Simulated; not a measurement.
Molecule: hydrogen fluoride with 4 H2O, sum formula H9O4F, charge 0, multiplicity 1. SMILES: F.O.O.O.O
Coordinates optimised at B3LYP-D3(BJ)/def2-TZVP:
```xyz
14

F      0.9727     1.3683    -1.4340
H     -0.0002     1.3593    -1.2700
O     -1.8006    -0.0199     1.3232
H     -1.1141    -0.7353     1.3400
H     -1.7328     0.4326     2.1693
O      2.0889    -0.8161    -0.3025
H      1.7377    -0.0358    -0.7789
H      2.9345    -0.5450     0.0671
O     -1.4388     1.2465    -0.9742
H     -1.6285     0.8231    -0.0925
H     -1.9799     2.0376    -1.0479
O      0.1688    -1.8392     1.3027
H     -0.0241    -2.7255     0.9824
H      0.9068    -1.4971     0.7425
```
Charge 0, spin multiplicity 1.

PBE beside other levels, property by property. Correlated levels leave the core frozen unless marked. Open shells are spin-unrestricted. No spin-orbit coupling. No relativistic terms. CBS marks a two-point X^-3 extrapolation of the correlation energy; Hartree-Fock from the larger set. [CCSD(T)-MP2]/basis is that difference in the basis named. Atomisation energies are electronic, to ground-state atoms; the column to compare with has the core term from cc-pwCVTZ added, other frozen-core levels have none. Vertical energies are electronic, to the SCF solution reached for that spin. The coupled-cluster column is a level with limits of its own: (a) RI-MP2/CBS(aug-cc-pVTZ,aug-cc-pVQZ)+[CCSD(T)-MP2]/aug-cc-pVTZ; (b) CCSD(T)/CBS(cc-pVTZ,cc-pVQZ).

```
property                                        PBE/def2-TZVPD  PBE0/def2-TZVPD  CCSD(T)/aug-cc-pVDZ  CCSD(T)/aug-cc-pVTZ  coupled cluster
----------------------------------------------  -----------------------  ------------------------  ----------------------------  ----------------------------  ---------------
vertical triplet-singlet gap (eV)                                  6.67                      7.60                          7.71                          7.82         7.93 (a)
vertical ionisation energy to the doublet (eV)                    10.27                     11.21                         12.16                         12.31        12.43 (a)
atomisation energy (kcal/mol)                                    1115.8                    1079.6                        1051.8                        1092.3       1115.0 (b)
```

As the rows show:
- vertical triplet-singlet gap: PBE lies 1.26 eV below coupled cluster.
- vertical ionisation energy to the doublet: PBE lies 2.16 eV below coupled cluster.
- atomisation energy: PBE lies 0.8 kcal/mol above coupled cluster.
